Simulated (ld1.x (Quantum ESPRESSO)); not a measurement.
# Pseudopotential generation for tellurium: PAW, PBEsol, scalar-relativistic.

```json
{"Element": "tellurium", "Generator": "ld1.x (Quantum ESPRESSO) 7.5", "Type": "PAW", "Functional": "PBEsol", "Relativity": "scalar-relativistic", "Frozen core": "[Ar] 3d10", "Valence charge": "24", "Reference configuration": "4s2 4p6 4d10 5s2 5p4", "Partial waves": "4s (bound): rcut 1.00, rcutus 1.25 bohr; 5s (bound): rcut 1.00, rcutus 1.25 bohr; 4p (bound): rcut 1.05, rcutus 1.25 bohr; 5p (bound): rcut 1.05, rcutus 1.25 bohr; 4d (bound): rcut 0.70, rcutus 1.00 bohr; 4d channel at -2.75 Ry: rcut 0.70, rcutus 1.00 bohr", "Local potential": "all-electron potential smoothed inside 0.75 bohr (lloc = -1)", "Core correction": "a·sin(br)/r model core, default radius (core density twice the valence density)", "Augmentation charge": "BESSEL, radius 0.60 bohr"}
```

(1) Does this generation succeed?

Results:

(1) No. ld1.x (Quantum ESPRESSO) 7.5 stopped with "new_paw_hamiltonian: negative rho": the spherical valence density built from the smooth waves and the augmentation charge turned negative at some radius.

Run time: the calculation behind this lasted 0.93 s of wall time on one thread (processor not recorded).
